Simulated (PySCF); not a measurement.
Compound: C₉H₁₂O₅.
SMILES with atom numbers: `[CH2:1]=[CH:2][C@@H:3]1[O:4][CH2:5][C@:6]12[CH2:7][O:8][C@H:9]2[O:10][CH2:11][C:12](=[O:13])[OH:14]` (hydrogens: H15, H16 on C1; H17 on C2; H18 on C3; H19, H20 on C5; H21, H22 on C7; H23 on C9; H24, H25 on C11; H26 on O14)

Geometry (PBE0-D3(BJ)/def2-SVP, Å), atoms numbered from 1 in this order:
```xyz
26
C9H12O5 angstrom
C     -4.0463    0.1484    0.3809
C     -3.0064   -0.6435    0.1182
C     -1.9015   -0.2968   -0.8187
O     -1.4976   -1.3912   -1.6425
C     -0.1599   -1.3528   -1.1370
C     -0.4860   -0.1867   -0.2176
C     -0.1815   -0.1474    1.2762
O      0.5783    1.0628    1.1269
C      0.3093    1.1229   -0.2546
O      1.4473    1.1158   -1.0644
C      2.6796    1.2188   -0.4342
C      3.0942   -0.0459    0.2855
O      2.5245   -1.1036    0.2394
O      4.2179    0.1510    0.9785
H     -4.1653    1.1147   -0.1207
H     -4.8180   -0.1353    1.1011
H     -2.9079   -1.6150    0.6181
H     -2.1760    0.5917   -1.4205
H      0.1298   -2.2846   -0.6244
H      0.5905   -1.1203   -1.9088
H     -1.0577    0.0049    1.9274
H      0.4385   -0.9763    1.6520
H     -0.2850    2.0202   -0.5196
H      2.7380    2.0537    0.2846
H      3.4268    1.4130   -1.2201
H      4.4442   -0.6945    1.3957
```

Method: PBE0-D3(BJ)/def2-SVP geometry optimisation, gas phase in PySCF 2.14.0.

Masses are those of the commonest isotopes; rigid-rotor values at the optimised geometry. The values belong to one conformer with, in the numbering `[CH2:1]=[CH:2][C@@H:3]1[O:4][CH2:5][C@:6]12[CH2:7][O:8][C@H:9]2[O:10][CH2:11][C:12](=[O:13])[OH:14]`, C1–C2–C3–O4 -138°, O8–C9–O10–C11 -8°, C9–O10–C11–C12 74°, O10–C11–C12–O13 7°, C11–C12–O14–H -179°.

(1) Give the principal moments of inertia and the rotational constants in MHz.

(2) What kind of rotor is it?

(3) What does the inertial defect say?

(4) Give the other two planar moments, Paa and Pbb, and the rms extents of the mass along the axes.

(5) Which types of transition are allowed, and where do some lines up to J = 2 fall?

Answers

(1) Ia = 314.35, Ib = 1238.49, Ic = 1296.93 u·Å²; 505379 MHz·u·Å²/I gives A = 1608, B = 408.1, C = 389.7 MHz.

(2) A near-prolate asymmetric top: κ = (2 × 408.1 − 1608 − 389.7)/(1608 − 389.7) = -0.97.

(3) Not planar: Δ = Ic − Ia − Ib = -255.90 u·Å². For a rigid frame Δ = −2 Σ m c², so Σ m c² = 127.95 u·Å² lies off the ab plane: 23.45 from hydrogen and 104.50 from heavier atoms. The atom farthest from that plane is 1.92 Å away.

(4) Paa = Σ m a² = (Ib + Ic − Ia)/2 = 1110.53 and Pbb = Σ m b² = (Ia + Ic − Ib)/2 = 186.40 u·Å². With the mass M = 200.07 u, the rms extents √(P/M) along a, b and c are 2.36, 0.97, 0.80 Å.

(5) The dipole components are |μa| = 1.79 D, |μb| = 1.77 D, |μc| = 0.81 D. The squared components, which scale the intensities, stand as 1.00 : 0.98 : 0.21 (a : b : c). Some of the stronger lines:

| type | branch | J(Ka,Kc) | MHz | lower level (cm⁻¹) |
| --- | --- | --- | --- | --- |
| b | R | 2(0,2) ← 1(1,1) | 396 | 0.067 |
| c | Q | 2(1,2) ← 2(0,2) | 1181 | 0.080 |
| c | Q | 1(1,1) ← 1(0,1) | 1200 | 0.027 |
| b | Q | 1(1,0) ← 1(0,1) | 1218 | 0.027 |
| a | R | 2(1,2) ← 1(1,1) | 1577 | 0.067 |
| a | R | 2(1,1) ← 1(1,0) | 1614 | 0.067 |
| b | R | 1(1,1) ← 0(0,0) | 1997 | 0.000 |
| b | R | 2(1,2) ← 1(0,1) | 2777 | 0.027 |
| c | Q | 2(2,1) ← 2(1,1) | 3599 | 0.121 |
| b | Q | 2(2,0) ← 2(1,1) | 3599 | 0.121 |
| b | Q | 2(2,1) ← 2(1,2) | 3654 | 0.119 |
| b | R | 2(2,1) ← 1(1,0) | 5213 | 0.067 |
| c | R | 2(2,0) ← 1(1,0) | 5213 | 0.067 |
| c | R | 2(2,1) ← 1(1,1) | 5231 | 0.067 |
| b | R | 2(2,0) ← 1(1,1) | 5231 | 0.067 |

Whether it is a minimum is left open (no frequencies). Constants of a rigid frame at the computed geometry: no zero-point averaging, no centrifugal distortion.

Time: 4.3 min wall, 9.9 min CPU; peak memory 1.7 GiB. Hardware: 2 threads of an Intel Xeon at 2.60 GHz (shared host). This is the geometry optimisation.
